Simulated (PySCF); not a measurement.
**Two-component Hartree-Fock for Sg⁶⁶⁺ (seaborgium, charge +66)**

Start: [Kr] 4d4; 4d3/2 filled at m_j = -3/2, -1/2, +1/2, +3/2. Calculated with PySCF 2.14 in an even-tempered Gaussian basis (15 s from 13 bohr⁻², ratio 2.8; 14 p from 17 bohr⁻², ratio 2.8; 9 d from 17 bohr⁻², ratio 2.8; 3 f from 63 bohr⁻², ratio 3): generalised Hartree-Fock with the X2C-1e Hamiltonian and a Gaussian nucleus; one run each with spin-orbit coupling (SO) switched off, then screened by Boettger's factors.

```
spinor shell  electrons  ε, spin-free (eV)  ε, screened SO (eV)  weight of nominal j (screened SO)  rms radius, screened SO (bohr)
       1s1/2          2          -170045.8            -169825.5                              1.000                          0.0120
       2s1/2          2           -37154.8             -37076.9                              1.000                          0.0491
       2p1/2          2           -29998.3             -36065.2                              1.000                          0.0405
       2p3/2          4           -29998.3             -28099.1                              1.000                          0.0520
       3s1/2          2           -12752.9             -12722.6                              1.000                           0.125
       3p1/2          2           -10782.0             -12267.4                              1.000                           0.118
       3p3/2          4           -10782.0             -10288.1                              1.000                           0.140
       3d3/2          4            -9419.6              -9631.3                              1.000                           0.119
       3d5/2          6            -9419.6              -9253.7                              1.000                           0.125
       4s1/2          2            -5909.5              -5897.8                              1.000                           0.262
       4p1/2          2            -5205.2              -5715.5                              1.000                           0.255
       4p3/2          4            -5205.2              -5030.1                              1.000                           0.287
       4d3/2          4            -4691.6              -4753.3                              1.000                           0.273
```

| quantity | spin-free | screened SO |
| --- | --- | --- |
| E (hartree) | -36713.02450 | -36962.79703 |
| M_J | 0 | 0 |
| ⟨J²⟩ | 4.000 | 0.000 |
| ⟨L²⟩ | 6.000 | 2.838 |
| ⟨S²⟩ | 6.000 | 2.838 |

Breit and QED terms are absent; they matter most for the inner s and p1/2 levels.

Densities and radii are taken from the X2C orbitals without a picture-change correction, which distorts them close to the nucleus.

Without spin-orbit coupling the j labels of p, d and f shells carry no meaning; the spin-free column gives the mean over the occupied spinors of each nl shell, and its ⟨J²⟩ belongs to a mixture of degenerate components.

Of two timed runs behind this, the shorter took 10 s of wall time and the longer 22 s, on one thread of Arm Neoverse N1. The hosts were shared with other jobs, which can slow a run. Work shared with other runs, such as the integrals, isn't counted.
